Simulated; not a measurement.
Reactions of `[CH3][GeH2][C](=O)O`.

Isolated molecules relaxed with PBE0-D4/def2-TZVP; ΔE leaves out vibrations. CCSD(T)/CBS adds triple-zeta CCSD(T) − MP2 to the extrapolated MP2 energy (def2 sets, frozen cores). This one scheme is used for every species. Double bonds are as drawn, so ΔE can hold a change between cis and trans. For Br, Ge outer-core shells are correlated without core-valence functions, which leaves a few kJ/mol of doubt a bond. Scalar relativity is left out up to krypton. One conformer a species, not always the lowest.

```json
{"reaction": "`[CH3][GeH2][C](=O)O` + CH₃SH → `O=C(O)CS` + `[CH3][GeH3]`", "CCSD/CBS(def2) (kJ/mol)": "1"}
{"reaction": "`[CH3][GeH2][C](=O)O` + `C=N` → `C=[N][GeH2][CH3]` + `O=CO`", "CCSD/CBS(def2) (kJ/mol)": "-21"}
{"reaction": "`[CH3][GeH2][C](=O)O` + `N=CO` → `[CH3][GeH2]/[N]=C\\O` + `O=CO`", "CCSD/CBS(def2) (kJ/mol)": "-16"}
{"reaction": "`[CH3][GeH2][C](=O)O` + difluoromethane → `[CH3][GeH2][CH](F)F` + `O=CO`", "CCSD/CBS(def2) (kJ/mol)": "20"}
{"reaction": "`[CH3][GeH2][C](=O)O` + `CC=N` → `C/C=N/C(=O)O` + `[CH3][GeH3]`", "CCSD/CBS(def2) (kJ/mol)": "-7"}
{"reaction": "`[CH3][GeH2][C](=O)O` + `C#CO` → `C#C[O][GeH2][CH3]` + `O=CO`", "CCSD/CBS(def2) (kJ/mol)": "-70"}
{"reaction": "`[CH3][GeH2][C](=O)O` + `N[SiH](O)Br` → `CO[SiH](N)Br` + `O=[C](O)[GeH3]`", "CCSD/CBS(def2) (kJ/mol)": "91"}
{"reaction": "`[CH3][GeH2][C](=O)O` + `BN[SiH2]F` → `BN(C)[SiH2]F` + `O=[C](O)[GeH3]`", "CCSD/CBS(def2) (kJ/mol)": "71"}
{"reaction": "`[CH3][GeH2][C](=O)O` + `BO` → `B[O][GeH2][CH3]` + `O=CO`", "CCSD/CBS(def2) (kJ/mol)": "-49"}
```

**Question.** Give the CCSD(T)/CBS values in the same order. (Estimate.)

**Answer.** Computed: 3, -20, -16, 21, -6, -68, 92, 70, -47 kJ/mol.

Largest T1 diagnostic: 0.016, for `O=CO`.

Wall-clock times of runs on species here (5 to 12 atoms): PBE0-D4/def2-TZVP relaxation (22 runs), 2.4 s to 2.2 min each on 2 to 4 threads, plus one NVIDIA H100 GPU for one of the runs; PBE0-D4/def2-TZVP vibrational analysis (14 runs), 7 s to 2.9 min each on 2 to 4 threads. They ran on various AMD EPYC, Arm Neoverse and Intel Xeon processors (where recorded). Some hosts and some GPUs were shared with other jobs. The program was a development build.
